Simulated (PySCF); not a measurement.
**From PBE to CCSD(T): MSn along the sixth-period p block**

PBE and CCSD(T) in PySCF with def2-SVP on every atom (core potentials on Sn, Tl, Pb, Bi, At), for the lowest determinant that a PBE0 search found; no spin–orbit coupling.

| molecule | state (unpaired electrons) | PBE Re (Å) | PBE ωe (cm⁻¹) | PBE De (eV) | CCSD(T) Re (Å) | CCSD(T) ωe (cm⁻¹) | CCSD(T) De (eV) |
| --- | --- | --- | --- | --- | --- | --- | --- |
| TlSn | quartet (σ ↑, π ↑↑) | 2.945 | 118 | 2.08 | 2.936 | 125 | 1.72 |
| SnPb | triplet (π ↑↑) | 2.876 | 156 | 2.52 | 2.865 | 161 | 1.83 |
| SnBi | doublet (π ↑) | 2.745 | 188 | 2.49 | 2.768 | 178 | 1.63 |
| SnAt | doublet (π ↑) | 2.843 | 165 | 2.99 | ? | ? | ? |

Estimate the CCSD(T) values of SnAt by adding the mean shift from PBE to CCSD(T) of the other rows, and compare with the calculation.

The mean shifts are +0.1 pm, +1 cm⁻¹ and -0.64 eV, which give 2.844 Å, 166 cm⁻¹ and 2.35 eV. CCSD(T)/def2-SVP gives Re = 2.852 Å, ωe = 167 cm⁻¹, De = 2.41 eV.

What are the mean differences of PBE from CCSD(T) over the whole series?

Re -0.3 pm, ωe -1 cm⁻¹, De +0.62 eV.

In a basis of this size CCSD(T) is itself not converged; it tends to give bonds that are too long and too weak.

Correlated steps freeze 8 core orbitals. Correlated levels converge slowly with the basis: in double zeta they bind strong bonds too weakly, by up to about 1 eV, and carry superposition errors of some tenths. These are scalar-relativistic numbers at best; spin–orbit coupling would shift them, the dissociation energy most. States were picked by a PBE0 search and need not be the measured ground states.
